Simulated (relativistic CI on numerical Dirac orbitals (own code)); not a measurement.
**One change at a time: Th39+**

Base calculation: Dirac-Coulomb-Breit CI, orbitals from a KLI potential per configuration, model QED (radiative potential, 1s self-energy scaled to tabulated hydrogen-like ionisation energies), unscaled Slater integrals.

CI space (outside the closed core [Ar] 3d10): 4s2 4p6 4d10 4f5, 4s2 4p6 4d9 4f6, 4s2 4p6 4d10 4f4 5s, 4s2 4p5 4d10 4f6, 4s2 4p6 4d10 4f4 5p, 4s2 4p6 4d10 4f3 5s2, 4s2 4p6 4d10 4f3 5s 5p, 4s2 4p6 4d10 4f4 5d, 4s 4p6 4d10 4f6, 4s2 4p6 4d10 4f3 5p2, 4s2 4p6 4d10 4f3 5s 5d, 4p6 4d10 4f7, 4s2 4p6 4d10 4f4 6p. Levels of other configurations are missing.

Variants: (1) Breit term removed; (2) only the first configuration. Shifts of the energy above 4s2 4p6 4d10 4f5 4G°_5/2, in cm⁻¹, for the lowest level and the first level of each name with at least 55 % of one term (blank where a level changes its place among those of its configuration and J or its character, or is not in the variant):

```csv
Level,Base,Δ(1),Δ(2)
4s2 4p6 4d10 4f5 4G°_5/2,0.0,0.0,0.0
4s2 4p6 4d10 4f5 2P°_1/2,187172.0,+5787.6,+499.1
4s2 4p6 4d10 4f5 4M°_17/2,190716.7,+12826.8,-1062.4
4s2 4p6 4d10 4f5 4K°_13/2,222106.3,+11099.9,+191.5
4s2 4p6 4d10 4f5 4P°_1/2,289445.6,+7869.2,+1479.1
```

At this charge energies of transitions that change n are usually good to better than 1 %, and those within a shell (Δn = 0) to a few per cent. Terms inside the open d or f shell come out 10 to 20 % too wide with unscaled integrals.

Ionisation energy from the two ground configurations alone: base 1749.44 eV; Breit term removed 1750.14 eV. The NIST ASD value (theoretical) is 1760 eV.

LS names give the leading component of a level, which can be under half, so a name can repeat, a term be missing and a line seem to break the LS rules.

Run times: 3 timed runs behind this took 0.11 to 8.2 s of wall time each, on one thread (processor not recorded).
